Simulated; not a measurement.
Calculated with an electronic-structure code (gas phase, PBE0-D4/def2-TZVP geometries, no zero-point term in ΔE). CCSD(T)/CBS adds triple-zeta CCSD(T) − MP2 to the extrapolated MP2 energy (def2 sets, frozen cores). One conformer a species, not always the lowest.

Reaction (isomerisation): `C/C=N\[SiH2]C` → `C=C([SiH3])NC`

```json
{"species": "`C/C=N\\[SiH2]C`", "CCSD(T)/CBS(def2) energy (Eh)": "-463.36289"}
{"species": "`C=C([SiH3])NC`", "CCSD(T)/CBS(def2) energy (Eh)": "-463.31620"}
```

Work out ΔE.

ΔE = (-463.31620) − (-463.36289) = 0.04669 Eh = +122.6 kJ/mol.

Largest T1 diagnostic among the species: 0.012.

In def2-TZVPP, CCSD(T) changes the Hartree–Fock value by −12.9 kJ/mol (the triples alone add −2.4 kJ/mol) and MP2 changes it by −10.7 kJ/mol. The D4 term adds −4.1 kJ/mol with B3LYP and −2.1 kJ/mol with PBE0; it sums over pairs of atoms, weighted by their polarisabilities, and B3LYP, whose exchange is more repulsive, gets the larger term.

B3LYP here is the variant with VWN-RPA as its local correlation; programs differ in this.

Wall times of runs on species here (14 atoms): PBE0-D4/def2-TZVPP single point (2 runs), 3.6 to 3.7 s each; CCSD(T)/def2-TZVPP single point (2 runs), 4.8 to 5.1 min each. They ran on 4 threads of Arm Neoverse V1. The hosts were shared with other jobs. The program was a development build.
